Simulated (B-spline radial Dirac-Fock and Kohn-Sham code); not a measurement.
## K-line shifts caused by a second vacancy in Md⁶⁷⁺

System: Md⁶⁷⁺, [Ar] 3d10 4s2 4p4.

Input of the calculation (task.json; shells as n, l, electrons):

```json
{"items": [{
  "Z": 101,
  "q": 67,
  "cfg": [[1, 0, 2], [2, 0, 2], [2, 1, 6], [3, 0, 2], [3, 1, 6], [3, 2, 10], [4, 0, 2], [4, 1, 4]],
  "A": 258,
  "rrms": 5.8921,
  "do": ["binding", "quiet", "double"]
}]}
```

Command: `python xray_run.py task.json out`

These are calculated numbers from an atomic code on a B-spline grid; the model is Dirac-Fock energy differences between relaxed states, corrected for Breit and QED terms. Each two-hole energy is an average over J within one jj subconfiguration, not an observable level; in light atoms, where LS coupling holds, the j-resolved values are not observed lines, and for a K spectator the Kα1 hypersatellite is nearly forbidden. Electron correlation is not included.

Lines without a spectator: Kα2 (K-L2) 118123.4 eV, Kβ3 (K-M2) 138757.9 eV. Shifts in eV with one spectator hole (a dash: not computed, or left out as unreliable):

```tsv
spectator hole	Kα2	Kβ3
K (1s)	+1673.4	+2217.1
L2 (2p1/2)	+253.2	–
M2 (3p1/2)	–	+120.3
M4 (3d3/2)	+7.25	–
M5 (3d5/2)	+0.34	–
```
